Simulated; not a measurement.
Reactions of `C=CS[Si](F)(F)F`.

Program: an electronic-structure code. Geometries: PBE0-D4/def2-TZVP. ΔE: electronic, gas phase. CCSD(T)/CBS is the MP2 limit (def2-TZVPP, def2-QZVPP) plus CCSD(T) − MP2 in def2-TZVPP, frozen cores. This one scheme is used for every species, atoms too. No spin–orbit coupling; open shells (•) take unrestricted orbitals. Spin–orbit coupling would lower the free atoms: a little for C, F, S, Si. Bonds to Ga, Ti are less sure, by a few kJ/mol each and by 10 to 20 or more in all where they break to atoms, as the def2 sets lack core-valence functions. Scalar relativity is left out up to krypton. One conformer a species, not always the lowest.

| reaction | MP2/CBS(def2) (kcal/mol) |
| --- | --- |
| `C=CS[Si](F)(F)F` → 2 C• + 3 F• + 3 H• + S• + Si• | 1069.6 |
| `C=CS[Si](F)(F)F` + `B[Si](F)(F)F` → `F[Si](F)(F)[Si](F)(F)F` + `BSC=C` | -11.6 |
| `C=CS[Si](F)(F)F` + `[OH][Ti]([Cl])([Cl])[Cl]` → `C=C[O][Ti]([Cl])([Cl])[Cl]` + `F[Si](F)(F)S` | 1.2 |
| `C=CS[Si](F)(F)F` + H–F → `F[Si](F)(F)F` + `C=CS` | -20.9 |
| `C=CS[Si](F)(F)F` + NH₃ → `N[Si](F)(F)F` + `C=CS` | -4.2 |
| `C=CS[Si](F)(F)F` + `C#CBO` → `C#C[Si](F)(F)F` + `C=CSBO` | -1.3 |
| `C=CS[Si](F)(F)F` + `O[SiH](O)[SiH3]` → `C=C[Si](O)(O)[SiH3]` + `F[Si](F)(F)S` | -12.5 |
| `C=CS[Si](F)(F)F` + `[OH][GaH][CH2][SiH3]` → `[OH][GaH][Si](F)(F)F` + `C=CSC[SiH3]` | 26.8 |
| `C=CS[Si](F)(F)F` + `B[SiH2]C` → `C[SiH2][Si](F)(F)F` + `BSC=C` | -18.1 |
| `C=CS[Si](F)(F)F` + `C#C` → `C#C[Si](F)(F)F` + `C=CS` | 3.8 |

Question: Give the CCSD(T)/CBS values in the same order. (Best estimate.)

Answer: the program gave: 1032.8, -11.4, 0.3, -21.9, -4.8, -1.2, -13.0, 25.2, -17.9, 3.4 kcal/mol.

Largest T1 diagnostic: 0.024, for `[OH][Ti]([Cl])([Cl])[Cl]`.

Wall times of runs on species here (2 to 14 atoms): PBE0-D4/def2-TZVPP single point (23 runs), 0.15 to 9 s each on 2 to 4 threads, plus one NVIDIA H100 GPU for 3 of the runs; PBE0-D4/def2-TZVP vibrational analysis (17 runs), 1.2 s to 5.5 min each on 2 to 4 threads, plus one NVIDIA H100 GPU for 2 of the runs. They ran on various AMD EPYC, Arm Neoverse and Intel Xeon processors (where recorded). Some hosts and some GPUs were shared with other jobs. The program was a development build.
